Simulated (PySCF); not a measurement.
# Does the structure fit the spectrum?

A compound C₆H₁₁NSi gives the data below (simulated from a calculation) and was assigned the structure `CN(C)C1=C[SiH2]C=C1`.

13C{1H} NMR (computed): δ 169.3 (CH), 153.3 (C), 146.9 (CH), 137.9 (CH2), 121.3 (CH2), 62.1 (CH2).

1H NMR (400 MHz, computed): δ 8.35 (s, 1H), 6.58 (m, 1H), 6.17 (br s, 1H), 5.96 (br s, 1H), 5.32 (m, 1H), 5.27 (m, 1H), 4.57 (d, 2H), 4.18 (s, 3H).

[PySCF 2.14.0 with density-fitted response routines: geometry: GFN2-xTB; shieldings: GIAO PBE0/pcSseg-1; equivalent nuclei averaged; single conformer; relativity neglected; no solvent model]

References, each an isolated molecule treated in the same way: 1H (31.72 ppm), 13C (186.93 ppm) vs TMS.

**Question.** Compare with the shifts computed for the proposed structure, pairing carbons in order of shift.

**Answer.** Atom-mapped SMILES (the numbers label the heavy atoms): `[CH3:1][N:2]([CH3:3])[C:4]1=[CH:5][SiH2:6][CH:7]=[CH:8]1` (H(Xn): hydrogen on atom n).

```json
{"atom": "C4", "computed for proposal": "170.0", "given list": "169.3", "difference": "+0.7"}
{"atom": "C8", "computed for proposal": "152.0", "given list": "153.3", "difference": "-1.3"}
{"atom": "C7", "computed for proposal": "138.8", "given list": "146.9", "difference": "-8.1"}
{"atom": "C5", "computed for proposal": "85.5", "given list": "137.9", "difference": "-52.4"}
{"atom": "C1", "computed for proposal": "41.2", "given list": "121.3", "difference": "-80.1"}
{"atom": "C3", "computed for proposal": "41.2", "given list": "62.1", "difference": "-20.9"}
```

The rms difference is 40.1 ppm and the largest -80.1 ppm at C1 (methyl carbon bonded to N). The proposal also would give 5 carbon signals, not 6. The carbon types in order of shift don't match either: C, CH, CH, CH, CH3, CH3 for the proposal against CH, C, CH, CH2, CH2, CH2 in the data. The proposal doesn't fit.

**Question.** Which isomer fits?

**Answer.** SMILES C=CC/N=C\C(=C)[SiH3].

1. Carbon types of the structure: 1 × C, 2 × CH, 3 × CH2, leaving 3 H on heteroatoms.
2. δC 153.3: fully substituted alkene carbon; the olefinic region.
3. δC 146.9: alkene CH; an sp2 carbon of a C=C bond.
4. δC 137.9, 121.3: terminal =CH2 carbon; the olefinic region.
5. δC 62.1: allylic sp3 CH2 bonded to N; deshielded by the electronegative neighbour.

Other isomers checked: C#C[C@](C)(C=C)N[SiH3] (rms 47.4 ppm); C#C[Si@H](/C=C\C)NC (rms 49.1 ppm).

This is the structure that produced the data.

Shifts are as computed. Against solution values, carbons near 30 ppm lie about +3 ppm off and those near 130 ppm about +5 ppm. Of 1211 compounds with measured shifts, 218 miss one by over three times the rms of a fit or turn the order of signals round; such compounds aren't used in these exercises. No couplings were computed; multiplicities are counted from neighbouring protons, with m where these are inequivalent, close in shift, in a saturated or five-membered ring or joined by F or P, and br s for small geminal =CH2 splittings.

Timing: 4 timed runs behind this (PBE0/pcSseg-1 NMR shielding; inputs of 19 atoms) needed 25 s to 2.1 min of wall time each, on one thread of various AMD EPYC, Arm Neoverse and Intel Xeon processors. The hosts were shared with other jobs.
